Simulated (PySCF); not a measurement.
C₂H₇SbTe. Atoms are numbered in the order given.

```xyz
11

Sb    -1.1111     0.4386     0.0000
C     -1.5985    -0.9643     1.5864
H     -1.2285    -0.5734     2.5441
H     -2.6925    -1.0728     1.6376
H     -1.1444    -1.9458     1.3926
C     -1.5985    -0.9643    -1.5864
H     -1.2285    -0.5734    -2.5441
H     -1.1444    -1.9458    -1.3926
H     -2.6925    -1.0728    -1.6376
Te     1.6154    -0.0988     0.0000
H      1.9780     1.5258     0.0000
```
Charge 0, spin multiplicity 1.

Coordinates come from a PBE0-D3(BJ)/def2-SVP optimisation. The structure was generated by enumeration; whether it is a known compound was not checked. The def2 effective core potentials stand for the cores of Sb, Te; spin–orbit coupling is left out.

Method: PBE/def2-TZVP (PySCF).

Atomic charges (e):

| atom | Löwdin | Mulliken |
|---|---|---|
| Sb1 | ___ | 0.46 |
| C2 | -0.54 | -0.56 |
| H3 | ___ | 0.15 |
| H4 | ___ | 0.13 |
| H5 | ___ | 0.14 |
| C6 | -0.54 | -0.56 |
| H7 | ___ | 0.15 |
| H8 | ___ | 0.14 |
| H9 | ___ | 0.13 |
| Te10 | -0.01 | -0.23 |
| H11 | ___ | 0.06 |

### Question
Fill in the missing entries. (Estimate from the structure and the level; the computed values follow.)

### Answer

- Sb1, Löwdin: 0.40
- H3, Löwdin: 0.12
- H4, Löwdin: 0.11
- H5, Löwdin: 0.11
- H7, Löwdin: 0.12
- H8, Löwdin: 0.11
- H9, Löwdin: 0.11
- H11, Löwdin: 0.00
